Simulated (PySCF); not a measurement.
A PySCF script (with the pyscf-properties extension) for the NMR shieldings of SMILES CC(=O)[C@H]1CCCOB1Br, C₆H₁₀BBrO₂, on a GFN2-xTB geometry:

```python
import basis_set_exchange as bse
import numpy as np
from pyscf import gto, dft
from pyscf.prop import nmr

atoms = """
C     2.527449   -1.365544   -0.306126
C     1.373463   -0.462371   -0.647002
O     1.138149   -0.099036   -1.773628
C     0.516714   -0.042327    0.539044
C    -0.070566    1.369182    0.335573
C    -1.291434    1.323736   -0.583691
C    -2.403658    0.488077    0.036321
O    -1.955255   -0.787774    0.461344
B    -0.695042   -1.087512    0.703807
Br   -0.393542   -2.855955    1.307787
H     3.269184   -0.796130    0.251904
H     2.984441   -1.744204   -1.216793
H     2.202837   -2.195977    0.317431
H     1.154703   -0.055779    1.428600
H     0.685737    2.022457   -0.103048
H    -0.356023    1.781839    1.307088
H    -0.990757    0.889296   -1.538275
H    -1.669213    2.330247   -0.764763
H    -3.212870    0.310839   -0.678343
H    -2.819465    0.987613    0.919733
"""
names = dict.fromkeys(["C", "O", "B", "Br", "H"], "pcSseg-1")
basis = {el: gto.basis.parse(bse.get_basis(n, elements=[el], fmt="nwchem")) for el, n in names.items()}
mol = gto.M(atom=atoms, basis=basis, charge=0, verbose=0)
mf = dft.RKS(mol, xc="PBE0")
mf.grids.level = 2
mf.grids.alignment = dft.numint.BLKSIZE   # the property module wants whole blocks of grid points
mf.conv_tol = 1e-9
mf.kernel()

calc = nmr.RKS(mf)   # GIAO
C = mf.mo_coeff
Co = C[:, mf.mo_occ > 0]
resp = mf.gen_response(singlet=True, hermi=2)
def vind(x):   # induced exchange potential for any number of trial vectors
    d = np.einsum("pi,xij,qj->xpq", C, 2 * x.reshape(-1, C.shape[1], Co.shape[1]), Co, optimize=True)
    return np.einsum("xpq,pi,qj->xij", resp(d - d.transpose(0, 2, 1)), C, Co, optimize=True).ravel()
mo1, _ = nmr.rhf.solve_mo1(calc, with_cphf=vind)
sigma = calc.kernel(mo1)
for i, s in enumerate(sigma):   # ppm
    w = np.linalg.eigvalsh((s + s.T) / 2)
    print("%2d %-2s iso %8.1f  s11 %8.1f  s22 %8.1f  s33 %8.1f" % (i, mol.atom_pure_symbol(i), w.mean(), *w))
```

Task: What does it print?

Result: 
```
 0 C  iso    151.7  s11    132.0  s22    133.2  s33    189.9
 1 C  iso    -27.6  s11   -109.8  s22    -70.5  s33     97.4
 2 O  iso   -315.3  s11   -882.9  s22   -406.7  s33    343.7
 3 C  iso    136.2  s11    104.9  s22    138.8  s33    164.9
 4 C  iso    159.4  s11    151.1  s22    160.1  s33    167.0
 5 C  iso    158.3  s11    152.4  s22    157.9  s33    164.5
 6 C  iso    115.6  s11     91.7  s22    102.4  s33    152.8
 7 O  iso    133.2  s11    -51.0  s22    116.0  s33    334.5
 8 B  iso     60.2  s11     42.7  s22     51.0  s33     86.7
 9 Br iso   2352.9  s11   1874.7  s22   2464.8  s33   2719.2
10 H  iso     29.5  s11     26.7  s22     28.1  s33     33.8
11 H  iso     29.7  s11     26.3  s22     27.4  s33     35.4
12 H  iso     28.2  s11     22.9  s22     28.2  s33     33.5
13 H  iso     28.8  s11     25.1  s22     29.7  s33     31.6
14 H  iso     29.7  s11     25.2  s22     28.4  s33     35.4
15 H  iso     30.4  s11     25.7  s22     28.6  s33     36.8
16 H  iso     28.5  s11     23.5  s22     28.1  s33     34.1
17 H  iso     30.3  s11     25.9  s22     27.6  s33     37.3
18 H  iso     27.1  s11     22.2  s22     26.6  s33     32.5
19 H  iso     27.4  s11     22.5  s22     26.5  s33     33.1
```

These numbers come from an equivalent density-fitted implementation of the same equations, which agrees with the script to about 0.01 ppm for H and up to a few tenths of a ppm for heavy atoms, so last digits may differ.

Relativistic effects, spin–orbit coupling among them, are left out; they matter for Br and for the light atoms bonded to it.

Size and cost of the density-fitted run: 244 basis functions, 100 s wall time on 1 thread of an Arm Neoverse V1, shared host; peak memory 1 GiB.
